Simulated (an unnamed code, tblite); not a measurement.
Cost and result up the ladder for cis-MoO2(hfac)2 (C₁₀H₂F₁₂MoO₆) (31 atoms). Charge 0, multiplicity 1. Geometry: r2SCAN-D4/def2-SVP.

```xyz
31

Mo    1.8939    0.8567   -0.7016
O     2.2296    1.4807   -2.2268
O     3.3179    1.0310    0.1760
O    -0.2016    0.3123   -1.3121
C    -0.7417   -0.8155   -1.3605
C    -2.2764   -0.7762   -1.4200
F    -2.6825   -0.0949   -2.4896
F    -2.7312   -0.1520   -0.3223
F    -2.8132   -1.9987   -1.4606
C    -0.0734   -2.0577   -1.3364
C     1.3085   -2.1007   -1.2446
C     2.0518   -3.4389   -1.3143
F     2.8956   -3.4317   -2.3470
F     1.2054   -4.4633   -1.4635
F     2.7492   -3.6254   -0.1935
O     2.1067   -1.1121   -1.0965
H    -0.6381   -2.9846   -1.4158
O     0.8867    2.4673   -0.0133
C    -0.0839    2.6544    0.7980
C    -0.5769    4.1055    0.7864
F    -0.9865    4.4329   -0.4392
F     0.4185    4.9211    1.1369
F    -1.5936    4.2852    1.6364
C    -0.6823    1.7154    1.6235
C    -0.1649    0.4050    1.6935
C    -0.8687   -0.6465    2.5648
F    -0.0115   -1.1886    3.4271
F    -1.3347   -1.6189    1.7628
F    -1.8981   -0.1350    3.2455
O     0.8310   -0.0282    1.0719
H    -1.5358    2.0015    2.2350
```

The unnamed code on 2 threads of AMD EPYC 7R13 on a shared host and a share (18 GiB) of an NVIDIA H100 80GB HBM3; xTB runs through tblite. Times are rough, summed over both states, and most runs start from the orbitals of an earlier one. No level here is sound enough to serve as a yardstick. The other state is a doublet.

In the def2 sets Mo takes a core potential; there is no spin–orbit coupling. The xTB rows come from tblite. Single mean-field runs in def2-TZVP are fitted with def2-universal-jkfit. HOMO above LUMO, or a gap near zero within one spin, warns that the state may not be the lowest or that an electron is smeared out.

Raw xTB energies of ions are shifted by several eV.

```
                         level  functions  vertical IE (eV)                                                                              remarks
                      GFN1-xTB        125             15.87                                                                                    –
             PBE0-D4/def2-TZVP        920             10.18                                              restricted SCF unstable in HF (singlet)
PBE-D4/def2-TZVP (with forces)        920              9.66  gap within one spin near zero (+1 doublet), restricted SCF unstable in HF (singlet)
             BLYP-D4/def2-TZVP        920              9.58  gap within one spin near zero (+1 doublet), restricted SCF unstable in HF (singlet)
                      GFN2-xTB        123             15.39                                                                                    –
```

Task: Estimate how long each takes.

Result: BLYP-D4/def2-TZVP 29 s; PBE0-D4/def2-TZVP 31 s; PBE-D4/def2-TZVP (with forces) 33 s. On shared hardware such times vary by a factor of up to 3.
